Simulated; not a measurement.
Task: The mean radii <r> (bohr) of the occupied orbitals of an atom or ion are listed with their occupations. All-electron calculation, Dirac Kohn-Sham, exchange-only PBE, spin-unpolarised, spherical densities, finite nucleus; Fermi nuclear charge, rms radius of each element as measured or else 0.836 A^(1/3) + 0.57 fm. Program: a radial shooting solver on a logarithmic mesh with Libxc functionals.

orbital  occ.      <r>
1s1/2       2  0.01239
2s1/2       2  0.05048
2p1/2       2  0.04038
2p3/2       4  0.05105

Name the element and its charge. Open shells, if any, fill j = l - 1/2 first.

Result: Z = 98, californium, charge +88: Cf88+ in [Ne]. The 1s radius gives Z: for a bare nucleus <r> = (2 gamma + 1)/(2Z) with gamma = sqrt(1 - (Z/c)^2), 0.01223 bohr for Z = 98, and screening makes it slightly larger (0.01239 here). The occupations add up to 10, and the charge is Z minus that.

Timing: the run behind this took 0.03 s on one thread (processor not recorded).
